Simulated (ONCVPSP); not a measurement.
# Varying the ONCV potential for americium (Am)

Base potential:

| Property | Result |
| --- | --- |
| Element | americium (Am) |
| Generator | ONCVPSP 4.0.1 |
| Type | optimised norm-conserving Vanderbilt (ONCV) |
| Functional | LDA (Perdew-Zunger) |
| Relativity | scalar-relativistic |
| Frozen core | [Xe] 4f14 5d10 5f7 |
| Valence charge | 10 |
| Reference configuration | 6s2 6p6 7s0.5 (charge +1.5) |
| Partial waves | 6s+7s: rc 2.10 bohr, ncon 4, nbas 8, qcut 4.9 1/bohr, 2 projectors; 6p: rc 1.65 bohr, ncon 5, nbas 9, qcut 5.3 1/bohr, 2 projectors, debl 0.5 Ha; d scattering state at 0.05 Ha: rc 1.85 bohr, ncon 4, nbas 8, qcut 5.4 1/bohr, 2 projectors, debl 3 Ha |
| Local potential | polynomial inside 1.45 bohr (lpopt 5, dvloc0 0 Ha) |
| Core correction | none |

In the p channel the program set the typed energies aside and used -1.212, 0.250 Ha.

Cutoffs, loose and tight: the cutoffs (Ha) at which the residual kinetic energy of the hardest occupied pseudo-wave falls to 1 and 0.1 mHa per electron. They do not see the model core or the augmentation charge, which bear on the density cutoff. Test errors are all-electron minus pseudo excitation energies from the reference, over the configurations 6s2 6p6 7s2; 6s2 6p6 7s1; 6s2 6p6 7s0; 6s2 6p6 7s0 7p1. A dash means not determined; rows that change the core or the reference have their own tests.

A true bound ghost makes a file unfit for plane-wave use even where its test errors are small: the radial tests pick states by their node count and pass the ghost by.

```tsv
change	outcome	cutoff, loose	cutoff, tight	bound ghosts	GHOST(+) flags above zero	largest test error (meV)
base	generated, projector energies reset by the program	17 Ha	56 Ha	s	p, d	+26
```

(1) What comes out with this change to the base: local potential polynomial inside 1.20 bohr (lpopt 5, dvloc0 0 Ha)?

(2) What comes out with this change to the base: local potential polynomial inside 1.45 bohr (lpopt 5, dvloc0 3 Ha)?

(3) What comes out with this change to the base: functional PBE?

Results:

(1) outcome: generated, projector energies reset by the program; cutoff, loose: 17 Ha; cutoff, tight: 56 Ha; bound ghosts: s; GHOST(+) flags above zero: p, d; largest test error (meV): +29.

(2) outcome: generated, projector energies reset by the program; cutoff, loose: 17 Ha; cutoff, tight: 56 Ha; bound ghosts: none; GHOST(+) flags above zero: s, p; largest test error (meV): +29.

(3) outcome: generated, projector energies reset by the program; cutoff, loose: 17 Ha; cutoff, tight: 50 Ha; bound ghosts: none; GHOST(+) flags above zero: p, d; largest test error (meV): 4 of 4 tests not solved or not reliable.

Cost: 4 timed runs behind this took 3.9 to 4.6 s of wall time each, on one thread (processor not recorded).
